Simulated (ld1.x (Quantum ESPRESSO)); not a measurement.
# cobalt (Co): excitation energies, all-electron against PAW

cobalt (Co), PAW, made with ld1.x (Quantum ESPRESSO) 7.5 (PBE, scalar-relativistic). Core [Ne], reference 3s2 3p6 3d7 4s2 4p0. Waves: 3s (bound): rcut 1.30, rcutus 1.55 bohr; 4s (bound): rcut 1.30, rcutus 1.55 bohr; 3p (bound): rcut 1.15, rcutus 1.30 bohr; 4p (bound, empty): rcut 1.15, rcutus 1.30 bohr; 3d (bound): rcut 1.15, rcutus 1.45 bohr; 3d channel at -0.25 Ry: rcut 1.15, rcutus 1.45 bohr. Local part: all-electron potential smoothed inside 1.30 bohr (lloc = -1). Core correction: Bessel-smoothed model core inside 0.75 bohr. Augmentation charge: BG, radius 0.90 bohr.

Energies are relative to the spin-unpolarised reference configuration 3s2 3p6 3d7 4s2 4p0; without spin polarisation the order of configurations can differ from experiment. Not all tests gave a result: test run stopped at test 7 of 7 (negative rho).

Its overlap operator is not positive definite in a basis up to 400 Ry (lowest eigenvalue s -0.04), so the file is unfit for use: the generalised eigenproblem breaks down once the basis is large enough, and its test numbers describe a broken file.

```
valence configuration  charge  ΔE all-electron (eV)  error AE − PS (meV)
  3s2 3p6 3d7 4s1 4p0      +1                 9.030                  +42
  3s2 3p6 3d7 4s0 4p0      +2                25.816                 +139
  3s2 3p6 3d6 4s0 4p0      +3                61.686                  +33
  3s2 3p6 3d8 4s0 4p0      +1                 6.471                 +194
  3s2 3p6 3d7 4s1 4p1       0                 4.351                  +38
  3s2 3p6 3d7 4s0 4p2       0                 8.979                  +98
```

The ghost test of this file was not conclusive.

The calculation behind this needed 1.9 s on one thread (processor not recorded).
